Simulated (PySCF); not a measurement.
Species: C₅H₈F₃OP.
Z-matrix (Å and degrees, GFN2-xTB geometry), rows numbered from 1:
```
O 
P   1  1.4667
C   2  1.8441  1  115.58
C   3  1.5211  2  108.77  1    46.54
C   4  1.5119  3  109.97  2    66.62
F   5  1.3453  4  112.19  3    58.58
F   5  1.3380  4  112.58  3   178.51
F   5  1.3409  4  112.22  3   -60.72
C   2  1.8076  1  123.82  3  -141.77
C   9  1.5652  2   64.10  1  -111.07
H   3  1.0893  2  110.64  1   169.93
H   3  1.0928  2  106.57  1   -71.37
H   4  1.0920  3  111.98  2  -173.15
H   4  1.0935  3  109.75  2   -51.23
H   9  1.0815  2  117.29 10   106.70
H   9  1.0799  2  122.28 10  -105.37
H  10  1.0793  2  121.64  9   106.29
H  10  1.0809  2  116.83  9  -107.64
```

NICS = −σ at a ghost point: NICS(0) at the centroid of the ring atoms, NICS(1) 1 Å to either side along the normal of their mean plane, zz for the tensor component along that normal. Level: GIAO PBE0/pcSseg-1 (PySCF, non-relativistic, gas phase) on the GFN2-xTB geometry, one conformer.

Ring bond lengths (Å), with Mayer bond orders in brackets: P2–C9 1.808 (0.89), C9–C10 1.565 (0.90), C10–P2 1.802 (0.90).

What do the NICS probes read (ppm)?

```
     ring                                             type  NICS(0)  NICS(1), two faces  NICS(1)zz, two faces  rms pucker (Å)  centre to ring atoms, mean (Å)
P2–C9–C10  3-membered ring with P; formal bonds all single    -21.6         -4.1 / -7.8          -7.6 / -12.8            0.00                            1.00
```

What do they say, and how far can they be read as aromaticity?

- P2–C9–C10: mean NICS(1)zz -10.2 ppm, shielded. P2, C9, C10 have four or more neighbours; no verdict on aromaticity is drawn. The two faces differ by 5.2 ppm, so no symmetry operation interchanges them. NICS(0) lies 16 ppm below the mean NICS(1).

Rough CPU time on one thread of a shared machine: about 1.8 min. This is the whole shielding run at PBE0/pcSseg-1, SCF included.

Time and hardware: the PBE0/pcSseg-1 NMR shielding run behind this (18 atoms in its input) took 1.8 min on one thread (processor not recorded).
